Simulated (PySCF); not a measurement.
Ga2(mu-NH2)2(H)4 (Ga2H8N2), SMILES [GaH2][NH2].[NH2][GaH2] (of the two monomers; the molecule is their bridged dimer), neutral, multiplicity 1. Atoms are numbered in the order given.

```xyz
12

Ga     0.0000     0.0000     1.4814
Ga     0.0000     0.0000    -1.4814
N      0.0000    -1.3853     0.0000
H     -0.8193    -1.9981     0.0000
H      0.8193    -1.9981     0.0000
H      1.3968     0.0000     2.1963
H     -1.3968     0.0000     2.1963
N      0.0000     1.3853     0.0000
H     -0.8193     1.9981     0.0000
H      0.8193     1.9981     0.0000
H      1.3968     0.0000    -2.1963
H     -1.3968     0.0000    -2.1963
```

Coordinates come from a TPSSh-D3(BJ)/def2-SVP optimisation. The isomer is the one that the SMILES or the coordinates give; other isomers of the formula were not compared.

These are HF/pcSseg-1 in PySCF values and carry that method's errors.

GIAO shieldings, no solvent; atoms alike by connectivity are averaged. δ = σ(ref) − σ: ¹⁵N against NH3 (σ = 267.3 ppm); ¹H against TMS (σ = 31.99 ppm), references at their B3LYP-D3(BJ)/def2-TZVP geometries, non-relativistic.

```tsv
atoms	nucleus	count	δ (ppm)
N3, N8	¹⁵N	2	13.2
H6, H7, H11, H12	¹H	4	(withheld)
H4, H5, H9, H10	¹H	4	1.10
```

Some entries are withheld; supply them. (An estimate is asked for; the answer gives what the named calculation found.)


- H6, H7, H11, H12, δ (ppm): 4.35
